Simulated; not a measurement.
A set of 12 reactions (redistribution), with CCSD(T)/CBS values in kJ/mol:

| reaction | ΔE |
| --- | --- |
| `O=C=C[SiH3]` + `[TeH]C1=NC1` → `[SiH3]C1=NC1` + `O=C=C[TeH]` | 25.3 |
| `[CH3][Sn][F]` + `C[O][Sb]([F])[F]` → `C[O][Sn][CH3]` + `[F][Sb]([F])[F]` | 17.3 |
| `[Cl][GaH2]` + `[SiH3][CH2][GaH][Cl]` → `[SiH3][CH2][GaH2]` + `[Cl][GaH][Cl]` | 17.7 |
| `[SiH3]C[SiH2]C=S` + `F[SiH2]F` → `F[SiH2]C=S` + `F[SiH2]C[SiH3]` | 17.6 |
| `CCOB(Cl)Cl` + `CC1OB1O` → `CCOB(C)Cl` + `OB1OC1Cl` | 90.7 |
| `[CH3][Ta]([OH])([OH])=[S]` + `CN(C)[Si]O` → `[OH][Ta]([OH])([OH])=[S]` + `C[Si]N(C)C` | -9.6 |
| `O[Si](O)(O)O` + `[CH3][In]([F])[O][SiH3]` → `[CH3][In]([F])[O][Si](O)(O)O` + `O[SiH3]` | -33.0 |
| `NBO[SiH2]F` + `C#[C][ZnH]` → `C#CBN` + `F[SiH2][O][ZnH]` | 30.8 |
| `N[SiH2][SiH2]CO` + `CNBCl` → `CN[SiH2][SiH2]N` + `OCBCl` | 77.9 |
| `F[SiH]([SiH3])Cl` + `[SiH3]C#[C][GeH3]` → `F[SiH](Cl)C#[C][GeH3]` + `[SiH3][SiH3]` | -13.7 |
| `C[Te]B(O)O` + `CCO[SiH2]C` → `C[SiH2]OB(O)O` + `CC[Te]C` | -141.8 |
| `C[CH](C)[Sn][F]` + `C[N](C)[GeH]` → `C[N](C)[Sn][F]` + `C[CH](C)[GeH]` | 14.1 |

Computed with an electronic-structure code on PBE0-D4/def2-TZVP structures; ΔE is electronic, products minus reactants. CCSD(T)/CBS is the MP2 limit (def2-TZVPP, def2-QZVPP) plus CCSD(T) − MP2 in def2-TZVPP, frozen cores. This one scheme is used for every species. Functionals use def2-TZVPP. B3LYP here is the variant with VWN-RPA as its local correlation; programs differ in this. Elements past krypton have def2 core potentials. For Ga, Ge, In, Sb, Sn, Ta, Te outer-core shells are correlated without core-valence functions, which leaves a few kJ/mol of doubt a bond. Scalar relativity is left out up to krypton. One conformer a species, not always the lowest. Close contacts that the SMILES don't draw, and that count in the energies: O···In 2.38 Å in `[CH3][In]([F])[O][Si](O)(O)O`.

Question: Give the mean, mean absolute and largest difference (level minus CCSD(T)/CBS, kJ/mol) for: PBE-D4, PBE0-D4, B3LYP-D4, ωB97X-V, ωB97M-V, B2PLYP, PBE, r2SCAN, B3LYP, HF/def2-TZVPP, CCSD(T)/def2-TZVPP, HF/def2-QZVPP, MP2/def2-QZVPP, SCS-MP2/def2-QZVPP. (An estimate is asked.)

Answer: Computed: 
```tsv
level	mean	mean absolute	largest
PBE-D4	1.4	4.5	16.9
PBE0-D4	1.5	3.0	10.9
B3LYP-D4	1.5	2.6	10.3
ωB97X-V	1.0	2.9	9.5
ωB97M-V	1.0	1.9	8.7
B2PLYP	1.7	2.6	11.2
PBE	1.8	5.4	17.3
r2SCAN	1.0	3.1	8.1
B3LYP	2.1	3.9	17.2
HF/def2-TZVPP	2.8	6.0	24.4
CCSD(T)/def2-TZVPP	1.3	2.0	7.4
HF/def2-QZVPP	2.4	5.9	25.7
MP2/def2-QZVPP	0.8	1.6	4.3
SCS-MP2/def2-QZVPP	0.8	1.4	5.3
```

The largest T1 diagnostic in the set is 0.020, for `[OH][Ta]([OH])([OH])=[S]` (customary mark 0.02).

CCSD(T)/CBS is a level of theory with its own doubt, and the functionals carry their triple-zeta basis error, so these figures describe this set and don't rank the functionals.

Wall-clock times of runs on species here (4 to 15 atoms): PBE-D4/def2-TZVPP single point (48 runs), 0.5 to 13 s each on 2 to 4 threads, plus one NVIDIA H100 GPU for 5 of the runs; wB97X-V/def2-TZVPP single point (48 runs), 1.4 to 55 s each on 2 to 4 threads, plus one NVIDIA H100 GPU for 5 of the runs; MP2/def2-QZVPP single point (41 runs), 4.3 to 66 s each on 2 to 4 threads, plus one NVIDIA H100 GPU for 8 of the runs; PBE0-D4/def2-TZVP vibrational analysis (39 runs), 4.1 s to 4.1 min each on 2 to 4 threads, plus one NVIDIA H100 GPU for 4 of the runs. They ran on various AMD EPYC, Arm Neoverse and Intel Xeon processors (where recorded). Some hosts and some GPUs were shared, and the program was a development build.
